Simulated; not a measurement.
Reactions of `[CH3][GaH][CH3]`.

Calculated with an electronic-structure code (gas phase, PBE0-D4/def2-TZVP geometries, no zero-point term in ΔE). CCSD(T)/CBS adds triple-zeta CCSD(T) − MP2 to the extrapolated MP2 energy (def2 sets, frozen cores). This one scheme is used for every species. DFT in def2-TZVPP. For Ga, Ge, Se outer-core shells are correlated without core-valence functions, which leaves a few kJ/mol of doubt a bond. Scalar relativity is left out up to krypton. Each species was taken in one conformer, which may not be the lowest.

```csv
reaction,ωB97M-V (kcal/mol)
`[CH3][GaH][CH3]` + `[SiH3]OP` → `C[SiH2]OP` + `[CH3][GaH2]`,-4.6
`[CH3][GaH][CH3]` + `C=C1CC1` → `CC=C1CC1` + `[CH3][GaH2]`,5.4
`[CH3][GaH][CH3]` + CH₃OH → `C[O][GaH][CH3]` + CH₄,-20.5
`[CH3][GaH][CH3]` + `CCOB(Cl)Cl` → `C[CH2][GaH][CH3]` + `COB(Cl)Cl`,7.2
`[CH3][GaH][CH3]` + `BCOC` → `[CH3][GaH2]` + `CBCOC`,-6.0
`[CH3][GaH][CH3]` + `FB[SeH]` → `C[Se]BF` + `[CH3][GaH2]`,8.6
`[CH3][GaH][CH3]` + `N[SiH2]C[SeH]` → `[CH3][Ga]([CH3])[SeH]` + `C[SiH2]N`,-39.4
`[CH3][GaH][CH3]` + `[OH][GeH2][O][SiH3]` → `[CH3][GaH][SiH3]` + `C[O][GeH2][OH]`,42.4
`[CH3][GaH][CH3]` + `BC[SiH](O)F` → `B[CH2][GaH][CH3]` + `C[SiH](O)F`,-5.5
`[CH3][GaH][CH3]` + `CN[SiH](S)Cl` → `[CH3][GaH][Cl]` + `CN[SiH](C)S`,-9.2
```

**Question.** Give the CCSD(T)/CBS values in the same order. (An estimate is asked.)

**Answer.** Computed: -3.1, 6.5, -20.5, 6.7, -4.3, 9.5, -40.3, 43.3, -6.0, -8.6 kcal/mol.

Largest T1 diagnostic: 0.014, for `C[O][GaH][CH3]`.

Wall-clock times of runs on species here (5 to 14 atoms): PBE0-D4/def2-TZVPP single point (28 runs), 0.25 to 39 s each on 2 to 4 threads; CCSD(T)/def2-TZVPP single point (28 runs), 0.55 s to 14 min each on 2 to 4 threads, plus one NVIDIA H100 GPU for one of the runs. They ran on various AMD EPYC, Arm Neoverse and Intel Xeon processors (where recorded). Some hosts and some GPUs were shared with other jobs. The program was a development build.
